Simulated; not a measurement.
Species: Cl10+. Configuration: [He] 2s2 2p3 (the NIST ground configuration).

All-electron calculation, Dirac Kohn-Sham, LDA (Slater exchange, Perdew-Wang correlation), spin-unpolarised, spherical densities, finite nucleus; open shells fill j = l - 1/2 first; Fermi nuclear charge, rms radius 3.3654 fm. Program: a radial shooting solver on a logarithmic mesh with Libxc functionals.

Energy parts (Ry):
| part | energy |
|---|---|
| total | -800.69102 |
| kinetic | 805.65833 |
| electron-nucleus | -1737.68585 |
| Hartree | 166.80598 |
| exchange-correlation | -35.46948 |

Orbitals (lengths in bohr, moments of r in powers of bohr; <r^-3> diverges for s and p1/2; r(90%) holds 90 % of the orbital's charge):
orbital  occ.  eigenvalue (Ry)  <1/r>      <r^4>  <r^-3>  r(90%)
1s1/2       2        -228.2722  16.67  0.0003171       -   0.162
2s1/2       2        -39.92275  3.597    0.06742       -   0.634
2p1/2       2        -36.38455  3.536    0.05035       -   0.589
2p3/2       1        -36.22740  3.511    0.05118   125.3   0.592

The highest occupied level is 2p3/2 at -492.90 eV. The density falls to 0.001 e/bohr^3 at r = 1.23 bohr. Summed over all electrons, <r^2> = 0.8999 bohr^2, which gives a Langevin (diamagnetic) susceptibility term of -0.713 x 10^-6 cm^3/mol. For comparison, the ionisation energy in NIST's Atomic Spectra Database is 530.0 eV (semi-empirical). In exact Kohn-Sham theory the highest level is minus the ionisation energy, but local and semilocal functionals leave it too shallow, through self-interaction and a potential that decays too fast; potentials with the right tail come closer. The electron density at the nucleus is 3599 e/bohr^3.

Run on one thread of a shared host, so times are rough (Arm Neoverse V2): 0.03 s of CPU time, 0.03 s wall, 13 iterations on 2189 mesh points.

Beside tabulated values, note that spin-unpolarised runs miss the spin-polarisation part of the exchange energy of open shells.
